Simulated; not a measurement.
Values are calculated unless marked as measured or tabulated.
Kinetic energies: the exact non-interacting value of the Kohn-Sham orbitals and orbital-free approximations, as 100 (|E| - |E exact|)/|E exact|, negative where the magnitude is too small. Species: Ra+ [Rn] 7s1; Ru3+ [Kr] 4d5; As [Ar] 3d10 4s2 4p3; Lu3+ [Xe] 4f14. Level of theory: non-relativistic Kohn-Sham, r2SCAN, spin-polarised, spherical densities, point nucleus; meta-GGA in the generalised Kohn-Sham scheme (a radial shooting solver on a logarithmic mesh with Libxc functionals). Every spin shell is full or empty, so the densities are truly spherical. Functionals are evaluated on that one density, not self-consistently.

functional	Ra+	Ru3+	As	Lu3+
exact (hartree)	23093.8	4439.89	2234.47	13850.9
Thomas-Fermi	-4.46	-5.48	-6.07	-4.85
von Weizsacker	-65.71	-56.57	-52.22	-63.08
TF + vW	+29.84	+37.94	+41.71	+32.07
TF + vW/5	+2.40	+3.20	+3.49	+2.53
revAPBEK	+0.20	+0.35	+0.31	+0.14
Perdew 92	-0.64	-0.65	-0.75	-0.74
Thakkar	-0.78	-0.50	-0.48	-0.79
Pearson	-0.79	-0.94	-1.14	-0.92
LKT	+15.38	+20.24	+22.56	+16.64
PG1	+11.98	+15.95	+17.85	+12.98
DePristo-Kress	-0.18	-0.05	-0.10	-0.24
Ernzerhof	-0.45	-0.35	-0.40	-0.53

Time and hardware: 4 timed runs behind this took 0.26 to 0.45 s of wall time each, on one thread (processor not recorded).
